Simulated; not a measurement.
Task: All-electron atom: Bk73+ in [Ar] 3d6 (the NIST ground configuration). Method: scalar-relativistic Kohn-Sham, PBE, spin-polarised, spherical densities, finite nucleus; open shells are filled with parallel spins first (spin-orbit coupling, left out, can overturn this in heavy ions); Fermi nuclear charge, rms radius 5.82 fm (estimated from 0.836 A^(1/3) + 0.57 fm); computed with a radial shooting solver on a logarithmic mesh with Libxc functionals. Some entries of the table are withheld. Estimate them.

orbital  occ.  eigenvalue (hartree)  <1/r> (bohr^-1)  <r> (bohr)
1s up       1             -5060.410            135.3     0.01260
1s down     1             -5060.399            135.3     0.01260
2s up       1             -1129.300            32.06     0.05264
2s down     1             -1128.423            32.08     0.05261
2p up       3             -958.0976            25.97     0.04973
2p down     3             -957.3250            25.99     0.04968
3s up       1             -423.6974            12.21         (1)
3s down     1             -422.5449            12.19         (2)
3p up       3             -375.5212            10.52         (3)
3p down     3             -374.4186            10.50         (4)
3d up       5                   (5)            9.697      0.1222
3d down     1                   (6)            9.684      0.1224

Result: 
(1) 3s up <r> (bohr): 0.1320
(2) 3s down <r> (bohr): 0.1321
(3) 3p up <r> (bohr): 0.1356
(4) 3p down <r> (bohr): 0.1358
(5) 3d up eigenvalue (hartree): -341.1248
(6) 3d down eigenvalue (hartree): -339.7416

The calculation behind this took 0.13 s on one thread (processor not recorded).
